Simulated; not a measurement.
One change: `COBO` becomes `C[O][GaH][OH]`.

PBE0-D4/def2-TZVP geometries, multiplicity 1. Each molecule was computed in one conformer, which needn't be the lowest.

Scalar relativity is left out up to krypton.

```tsv
property	`COBO`
LUMO energy (B3LYP/def2-TZVPP) / eV	0.65
HOMO energy (B3LYP/def2-TZVPP) / eV	-8.39
LUMO energy (PBE0/def2-TZVPP) / eV	0.93
LUMO energy (PBE/def2-TZVPP) / eV	-0.05
HOMO–LUMO gap (PBE0/def2-TZVPP) / eV	9.57
LUMO energy (ωB97M-V/def2-TZVPP) / eV	2.56
```

(1) Give the same properties after the change, and the shifts. (An estimate is asked.)

## Answers

(1) Computed: 
```tsv
property	`C[O][GaH][OH]`	shift
LUMO energy (B3LYP/def2-TZVPP) / eV	-0.83	-1.48
HOMO energy (B3LYP/def2-TZVPP) / eV	-7.55	0.84
LUMO energy (PBE0/def2-TZVPP) / eV	-0.53	-1.46
LUMO energy (PBE/def2-TZVPP) / eV	-1.30	-1.25
HOMO–LUMO gap (PBE0/def2-TZVPP) / eV	7.24	-2.33
LUMO energy (ωB97M-V/def2-TZVPP) / eV	1.12	-1.44
```

With PBE0 the HOMO rises by 0.86 eV and the LUMO falls by 1.46 eV, so the gap narrows by about 2.32 eV. PBE moves the HOMO by 0.80 eV and ωB97M-V by 0.86 eV.

B3LYP here is the variant with VWN-RPA as its local correlation; programs differ in this.

Positive LUMOs are unbound, so they and the gaps depend on the basis.

Wall times of runs on species here (9 atoms): PBE0-D4/def2-TZVPP single point (2 runs), 1.9 to 3 s each on 2 threads; PBE0-D4/def2-TZVP vibrational analysis (2 runs), 74 s to 2.4 min each on 2 threads, plus one NVIDIA H100 GPU for one of the runs. The processor was AMD EPYC 7R13 (where recorded). Some hosts and some GPUs were shared, so the times are rough. The program was a development build.
